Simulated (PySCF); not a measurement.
The same groups moved round the core (n-butane trifluoromethyl+silyl). Gas-phase values, no solvent. One relaxed conformer stands for each flexible species; it need not be the lowest. Strings in code marks are SMILES.

Calculation: B3LYP-D3(BJ)/def2-TZVP // B3LYP-D3(BJ)/def2-SVP run with PySCF. All candidates: neutral, multiplicity 1. B3LYP has the VWN-RPA correlation part, as in Gaussian. Delta-SCF ions had no search for a lower state. Excitations are Tamm–Dancoff values on a coarser integration grid. The basis has no diffuse functions, so Rydberg states are missing or too high.

```json
{
  "T1 excitation (TDA)": "7.34 eV",
  "vertical ionisation energy (Delta-SCF)": "10.39 eV",
  "HOMO": "-8.32 eV"
}
```

**Question.** Identify which member has these values.
A. `C[C@H]([C@@H](C)[SiH3])C(F)(F)F` (C–C–C–Si torsion 71°)
B. `CCC[C@@H]([SiH3])C(F)(F)F` (C–C–C–C torsion 176°, C–C–C–Si torsion 59°)
C. `C[C@@H](CC[SiH3])C(F)(F)F` (C–C–C–C torsion -64°, C–C–C–Si torsion -177°)
D. `FC(F)(F)CCCC[SiH3]`

**Answer.** A, `C[C@H]([C@@H](C)[SiH3])C(F)(F)F` (C–C–C–Si torsion 71°). The others give `FC(F)(F)CCCC[SiH3]`: 7.40 eV, 10.53 eV, -8.52 eV; `CCC[C@@H]([SiH3])C(F)(F)F` (C–C–C–C torsion 176°, C–C–C–Si torsion 59°): 7.72 eV, 10.82 eV, -8.79 eV; `C[C@@H](CC[SiH3])C(F)(F)F` (C–C–C–C torsion -64°, C–C–C–Si torsion -177°): 7.45 eV, 10.62 eV, -8.60 eV
